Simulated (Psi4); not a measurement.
F$_{3}$Ti (SMILES [F][Ti+]([F])[F]), charge +1, singlet, at a GFN2-xTB geometry (such geometries of metal compounds can be far from the true shape) (the multiplicity is a formal guess); WB97X/cc-pVDZ (Psi4 1.11).

This input is right and runs as meant.

Here is a job for Psi4.
```
memory 2 GB

molecule {
1 1
Ti   -0.08475058    0.13199495    0.30332753
F    -1.23144221   -0.97339114   -0.23374291
F     0.04876556    1.32289758   -0.87529417
F     1.38984472   -0.67216075    0.36756977
}

set {
  basis cc-pvdz
}

energy('wb97x')
print_variables()
```

It converges to -1148.81181 Eh.

Edit:
```diff
   basis cc-pvdz
+  maxiter 2
 }
```

Question: Predict the outcome of the edited job.

Answer: maxiter is too small. The run doesn't converge: `Could not converge SCF iterations in 2 iterations.`.

Edit:
```diff
-energy('wb97x')
+Energy('wb97x')
 print_variables()
```

Question: Predict the outcome of the edited job.

Answer: The driver's name is misspelt. The program stops before any SCF cycle: `NameError: name 'Energy' is not defined`.

Edit:
```diff
-memory 2 GB
+memory 2 MB
```

Question: What does the program do after this edit?

Answer: The memory is far too small. The program stops before any SCF cycle: `psi4.driver.p4util.exceptions.ValidationError: set_memory(): Requested 1.91 MiB (2.0 MB); minimum 250 MiB (263 MB). Please, sir, I want some more.`.

Edit:
```diff
   basis cc-pvdz
+  docc [25, 1]
 }
```

Question: What does the program do after this edit?

Answer: docc doesn't fit the electrons and irreps. The program stops before any SCF cycle: `Fatal Error: Input DOCC array has the wrong dimensions`.
